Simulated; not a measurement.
Program: an electronic-structure code.

input.yaml

```yaml
crystal:
  periodic: [false, false, false]
  atoms:
    - { symbol: C, position_ang: [-2.537459, -0.752483, -0.924841] }
    - { symbol: C, position_ang: [-1.322659, -0.840879, 0.042572] }
    - { symbol: Si, position_ang: [0.254071, -0.064365, -0.692733] }
    - { symbol: O, position_ang: [-0.038076, 1.559425, -1.23586] }
    - { symbol: Si, position_ang: [1.95059, -0.163809, 0.827014] }
    - { symbol: "N", position_ang: [2.146445, 1.531805, 1.454393] }
    - { symbol: H, position_ang: [-2.751983, 0.299942, -1.193127] }
    - { symbol: H, position_ang: [-3.449752, -1.180226, -0.465684] }
    - { symbol: H, position_ang: [-2.33838, -1.304955, -1.862894] }
    - { symbol: H, position_ang: [-1.125325, -1.902922, 0.286447] }
    - { symbol: H, position_ang: [-1.58271, -0.34358, 0.996969] }
    - { symbol: H, position_ang: [0.57714, -0.785133, -1.919853] }
    - { symbol: H, position_ang: [-0.156024, 2.072059, -0.344203] }
    - { symbol: H, position_ang: [3.181076, -0.727289, 0.256397] }
    - { symbol: H, position_ang: [1.62465, -0.980337, 1.990119] }
    - { symbol: H, position_ang: [2.944505, 1.498454, 2.161882] }
    - { symbol: H, position_ang: [2.604791, 2.083892, 0.663701] }
basis:
  gaussian: { orbitals: STO-3G }
hamiltonian:
  xc: pbe
  dispersion: d4
neb:
  order_check: false
  images: 9
  f_tol: 0.05
  max_iterations: 8
  spring: 50.0
  final_atoms:
    - { symbol: C, position_ang: [-2.52143144, -0.73989266, -0.69299368] }
    - { symbol: C, position_ang: [-1.15958603, -0.86453053, 0.05398741] }
    - { symbol: Si, position_ang: [0.36104777, -0.79431707, -1.17527838] }
    - { symbol: O, position_ang: [0.25568863, 1.11122572, -1.19232186] }
    - { symbol: Si, position_ang: [1.87430168, -0.56409636, 0.65740228] }
    - { symbol: "N", position_ang: [1.64300478, 1.28759608, 0.81997368] }
    - { symbol: H, position_ang: [-2.59178184, 0.22984936, -1.22331079] }
    - { symbol: H, position_ang: [-3.38750954, -0.80614667, -0.00375018] }
    - { symbol: H, position_ang: [-2.63398343, -1.5404785, -1.44956869] }
    - { symbol: H, position_ang: [-1.15392505, -1.82857129, 0.60137873] }
    - { symbol: H, position_ang: [-1.13137638, -0.07268084, 0.83119278] }
    - { symbol: H, position_ang: [0.86354798, 1.38014295, -1.97787712] }
    - { symbol: H, position_ang: [0.90275653, 1.41983326, -0.2399095] }
    - { symbol: H, position_ang: [3.32881143, -0.62361459, 0.47947772] }
    - { symbol: H, position_ang: [1.6872444, -1.0251522, 2.03877962] }
    - { symbol: H, position_ang: [1.11470189, 1.57149405, 1.68659448] }
    - { symbol: H, position_ang: [2.52938863, 1.85893831, 0.82652252] }
  initial_path: idpp
  optimiser: quickmin
```

Command:

```bash
$ dft run input.yaml --threads 1 --pin off --max-ram 2048MiB --backend cpu --events-out ev --progress --plain --runs-dir out
```

Task: What does the program answer?

Result: The input was rejected before any iteration.

```
Error: YAML parse error: error: line 51 column 14: unknown variant `quickmin`, expected one of quadratic_models, fire, lbfgs
  --> <input>:51:14
   |
49 |     - { symbol: H, position_ang: [2.52938863, 1.85893831, 0.82652252] }
50 |   initial_path: idpp
51 |   optimiser: quickmin
   |              ^ unknown variant `quickmin`, expected one of quadratic_models, fire, lbfgs
```

The PBE-D4/STO-3G path search behind this (17 atoms in its input) lasted 0.02 s of wall time on one thread of Arm Neoverse V2. The host was shared, so the time is rough. The program was a development build.
